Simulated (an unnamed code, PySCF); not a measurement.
Al(F)2(Cl)(NH3) (AlClF2H3N), SMILES N.[Al]([F])([Cl])[F] (of its parts, which are bonded in the computed structure), neutral, multiplicity 1.

Coordinates come from a B3LYP-D3(BJ)/def2-SVP optimisation.

Vertical ionisation energy (IE) and electron affinity (EA) in eV. Rows of orbital energies are one-electron estimates. Where ΔSCF, EOM or ADC give a negative EA the extra electron is unbound and the value depends on the basis.

| level | IE | EA |
|---|---|---|
| −ε(HOMO), −ε(LUMO), B3LYP/def2-TZVP (PySCF) | 8.53 | 0.90 |
| −ε(HOMO), −ε(LUMO), PBE/def2-TZVP (PySCF) | 7.36 | 1.36 |
| ΔSCF, CAM-B3LYP/def2-SVPD (unnamed code), final states of multiplicity 2 and 2 | … | … |
| ΔSCF, PBE/def2-SVPD (unnamed code), final states of multiplicity 2 and 2 | 11.10 | -0.15 |

**Question.** What belongs in the gaps? (An estimate is asked for; the answer gives what the named calculation found.)

**Answer.** 
- ΔSCF, CAM-B3LYP/def2-SVPD (unnamed code), final states of multiplicity 2 and 2, IE: 11.76
- ΔSCF, CAM-B3LYP/def2-SVPD (unnamed code), final states of multiplicity 2 and 2, EA: -0.35

**Question.** What vertical singlet–triplet gap does ΔSCF give with CAM-B3LYP/def2-SVPD (unnamed code) and with PBE/def2-SVPD (unnamed code)? (The exact figures need the calculation; the answer reports its results.)

**Answer.** 7.84 and 7.00 eV (triplet above singlet where positive).
